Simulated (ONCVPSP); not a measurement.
# Cutoff test, copper, ONCV

ONCVPSP 4.0.1 input, shortened (lines: element, Z, core and valence counts, functional; n l f; lmax; l rc ep ncon nbas qcut; lloc lpopt rc5 dvloc0; l nproj debl; icmod fcfact rcfact), LDA (Perdew-Zunger), scalar-relativistic:

```
  Cu 29.00    5    3        3      upf
    1    0    2.00
    2    0    2.00
    2    1    6.00
    3    0    2.00
    3    1    6.00
    3    2   10.00
    4    0    0.50
    4    1    0.50
    3
    0    2.45    0.00    4    7    2.50
    1    3.35    0.00    4    9    2.40
    2    1.45    0.00    3    7   11.30
    3    3.65    0.19    4    7    2.90
    4    5    1.00    0.00
    0    1    3.30
    1    2    0.90
    2    3    3.10
    3    2    3.60
    0    0.00    0.00
```

For each optimised wave give the share of its norm inside rc, the residual kinetic energy above qcut (Ha) and the cutoffs (Ha) for errors of 10, 1, 0.1 and 0.01 mHa per electron.

```
         wave  norm inside rc  residual KE  10 mHa  1 mHa  0.1 mHa  0.01 mHa
           4s           0.432      3.3e-03     2.1    7.5     18.4      22.3
           4p           0.314      2.9e-06     0.7    1.3      1.9       2.7
p projector 2           0.191      2.3e-04     1.6    2.1      4.3      25.7
           3d           0.804      4.7e-06    41.3   48.5     54.5      59.8
d projector 2           0.129      5.7e-06    42.5   50.7     57.1      63.0
d projector 3           0.130      5.4e-05    47.7   56.1     62.4      92.0
f projector 1           0.022      1.2e-06     0.4    0.9      1.8       3.1
f projector 2           0.240      4.0e-01    19.4   24.6     34.6      56.4
```

The occupied waves need 49 Ha and 54 Ha for 1 and 0.1 mHa. Note: ghosts flagged at negative energy: s at -83.2 eV; GHOST(+) flagged for p at 46.1 eV, f at 475.8 eV. A true bound ghost makes a file unfit for plane-wave use. 1 of 4 tests not solved or not reliable.

The ONCVPSP run behind this took 7.3 s (wall time) on one thread (processor not recorded).
